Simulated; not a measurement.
A set of 12 reactions (group exchange), with CCSD(T)/CBS values in kJ/mol:

```csv
reaction,ΔE
`[SiH3]OC[SiH2]Cl` + `C=CN(C)C` → `C=CN(C)[SiH2]Cl` + `CCO[SiH3]`,-113.9
`CC1=C(I)C1` + `CC[SiH]` → `CC[Si]C` + `IC1=CC1`,-18.9
`C[SiH](F)Br` + `O=COCO` → `O=CO[SiH](F)Br` + `CCO`,-83.3
`CC1=C(I)C1` + `[AlH3]` → `CC1=[C]([AlH2])C1` + HI,-81.5
`BrCCBr` + `C[SiH3]` → `C[SiH2]CBr` + `CBr`,-25.9
`[OH][Ti]([OH])([F])[Cl]` + CH₄ → `[CH3][Ti]([OH])([OH])[Cl]` + H–F,183.2
`C[O][SnH2][SeH]` + `O[SiH]1CN1` → `O[Si]1([SeH])CN1` + `C[O][SnH3]`,33.2
`[CH3][GeH2][SeH]` + `CNC` → `CNC[SeH]` + `[CH3][GeH3]`,105.5
`N=CS[CH2][AlH2]` + GeH₄ → `[AlH2][CH2][GeH3]` + `N=CS`,-28.0
`[CH3][Ge][O][SiH3]` + `FCC(F)(F)F` → `[F][Ge][O][SiH3]` + `CC(F)(F)CF`,-164.8
`CC(N)S` + CH₃NH₂ → `CC(N)CN` + H₂S,-26.2
`ClC[SiH2]Cl` + `O[SiH2]S` → `O[SiH](S)CCl` + `[SiH3]Cl`,-2.3
```

Calculated with an electronic-structure code (gas phase, PBE0-D4/def2-TZVP geometries, no zero-point term in ΔE). CBS: MP2 limit from def2 TZ/QZ plus the TZ coupled-cluster correction, frozen cores. This one scheme is used for every species. DFT in def2-TZVPP. B3LYP here is the variant with VWN-RPA as its local correlation; programs differ in this. def2 core potentials past Kr. For Br, Ge, I, Se, Sn, Ti outer-core shells are correlated without core-valence functions, which leaves a few kJ/mol of doubt a bond. Scalar relativity is left out up to krypton. One conformer a species, not always the lowest. Close contacts that the SMILES don't draw, and that count in the energies: Al···S 2.51 Å in `N=CS[CH2][AlH2]`.

Give the mean, mean absolute and largest difference (level minus CCSD(T)/CBS, kJ/mol) for: r2SCAN-D4, PBE0-D4, B3LYP-D4, ωB97M-V, B2PLYP, PBE, PBE0, HF/def2-TZVPP, MP2/def2-TZVPP, CCSD/def2-TZVPP, SCS-MP2/def2-QZVPP, HF/CBS(def2), MP2/CBS(def2), CCSD/CBS(def2). (An estimate is asked.)

Computed: 
```json
{"level": "r2SCAN-D4", "mean": "4.3", "mean absolute": "6.4", "largest": "29.0"}
{"level": "PBE0-D4", "mean": "4.2", "mean absolute": "5.8", "largest": "14.1"}
{"level": "B3LYP-D4", "mean": "3.0", "mean absolute": "4.3", "largest": "21.2"}
{"level": "ωB97M-V", "mean": "1.0", "mean absolute": "4.0", "largest": "15.6"}
{"level": "B2PLYP", "mean": "3.1", "mean absolute": "4.2", "largest": "24.6"}
{"level": "PBE", "mean": "7.4", "mean absolute": "8.6", "largest": "26.7"}
{"level": "PBE0", "mean": "5.1", "mean absolute": "6.5", "largest": "18.0"}
{"level": "HF/def2-TZVPP", "mean": "2.5", "mean absolute": "8.3", "largest": "25.8"}
{"level": "MP2/def2-TZVPP", "mean": "0.3", "mean absolute": "2.8", "largest": "7.4"}
{"level": "CCSD/def2-TZVPP", "mean": "-0.1", "mean absolute": "3.7", "largest": "8.1"}
{"level": "SCS-MP2/def2-QZVPP", "mean": "0.2", "mean absolute": "2.9", "largest": "5.4"}
{"level": "HF/CBS(def2)", "mean": "2.4", "mean absolute": "8.4", "largest": "26.5"}
{"level": "MP2/CBS(def2)", "mean": "-0.4", "mean absolute": "2.4", "largest": "-6.3"}
{"level": "CCSD/CBS(def2)", "mean": "-0.8", "mean absolute": "1.6", "largest": "-5.2"}
```

The largest T1 diagnostic in the set is 0.024, for `[OH][Ti]([OH])([F])[Cl]` (customary mark 0.02).

CCSD(T)/CBS is a level of theory with its own doubt, and the functionals carry their triple-zeta basis error, so these figures describe this set and don't rank the functionals.

Wall-clock times of runs on species here (2 to 15 atoms): PBE0-D4/def2-TZVPP single point (47 runs), 0.15 to 9 s each on 2 to 4 threads; r2SCAN-D4/def2-TZVPP single point (47 runs), 0.45 to 12 s each on 2 to 4 threads; B97M-V/def2-TZVPP single point (39 runs), 0.45 to 17 s each on 2 to 4 threads; wB97M-V/def2-TZVPP single point (47 runs), 0.55 to 27 s each on 2 to 4 threads; MP2/def2-QZVPP single point (38 runs), 4.9 to 44 s each on 2 to 4 threads, plus one NVIDIA H100 GPU for 4 of the runs; PBE0-D4/def2-TZVP vibrational analysis (39 runs), 1.2 s to 7.9 min each on 2 to 4 threads, plus one NVIDIA H100 GPU for one of the runs. They ran on various AMD EPYC, Arm Neoverse and Intel Xeon processors (where recorded). Some hosts and some GPUs were shared, so the times are rough. The program was a development build.
